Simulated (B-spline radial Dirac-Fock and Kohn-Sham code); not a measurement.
## What relativity does to the binding energies of Bk³¹⁺

System: berkelium as Bk³¹⁺, [Kr] 4d10 4f14 5s2 5p4.

Both columns are ΔSCF binding energies of the configuration average from a radial finite-basis atomic code: non-relativistic Hartree-Fock with a point nucleus, and Dirac-Fock with a finite nucleus and the Coulomb interaction alone, averaged over the two j levels with weights 2j+1.

```csv
shell,Hartree-Fock (eV),Dirac-Fock (eV),shift (eV),shift (%)
1s,113697.3,133387.8,+19690.58,+17.32
2s,20836.0,26336.2,+5500.15,+26.40
2p,20198.7,22111.9,+1913.20,+9.47
3s,6065.2,7503.9,+1438.63,+23.72
3p,5751.4,6312.0,+560.61,+9.75
3d,5172.6,5151.4,-21.24,-0.41
4s,2238.5,2651.3,+412.78,+18.44
4d,1811.3,1808.1,-3.25,-0.18
4f,1428.5,1388.4,-40.10,-2.81
5s,1075.5,1208.2,+132.75,+12.34
5p,1008.4,1059.6,+51.24,+5.08
```

Relativity binds 1s, 2s, 2p, 3s, 3p, 4s, 5s, 5p more strongly, among those listed most of all 2s in relative terms, and 3d, 4d, 4f more weakly, because the contracted s and p shells screen the nucleus better.

Values without a named source are computed, but for edge energies of neutral atoms, which are taken from tables.
